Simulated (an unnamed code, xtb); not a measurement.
One start relaxed at several levels (xtb for GFN2-xTB, else the unnamed code in def2-TZVP; the unnamed code runs unrestricted): F3Si (intended: SMILES F[Si](F)F), every atom displaced at random, sigma 0.30 A.

```xyz
4

F     -0.3904     0.7063    -1.3355
Si     0.4957     0.4652     0.6492
F     -1.1563    -0.5035     0.4301
F      1.0509    -0.6679     0.2562
```
Charge 0, spin multiplicity 2.

Bonds are judged by distance (1.2 times the sum of covalent radii, 1.32 for bridging hydrogen, 1.5 where pieces are held stiffly; atoms across a flat four-ring of two O, N, S or halogen bridges, and doubly bridged s-block atoms, are not joined).

The multiplicity alone is fixed; the levels may sit in different spatial states.

| level | first stationary point | lowering from it (kcal/mol) | final structure | point group | F–Si bonds (Å) | lowest mode (cm⁻¹) | rough cost (core-s, shared machine) |
|---|---|---|---|---|---|---|---|
| GFN2-xTB | minimum | 0.0 | same bonds | C3v | 1.591 | 208 | - |
| PBE | minimum | 0.0 | same bonds | C3v | 1.602 to 1.603 | 269 | 50 |
| r2SCAN | minimum | 0.0 | same bonds | C3v | … | … | 100 |

Problem. Estimate the withheld r2SCAN entries.

Solution. 
- r2SCAN, F–Si bonds (Å): 1.584
- r2SCAN, lowest mode (cm⁻¹): 284

GFN2-xTB: This xTB method has no spin polarisation; the multiplicity only sets the occupations.
PBE, r2SCAN: At the end point <S²> = 0.75.
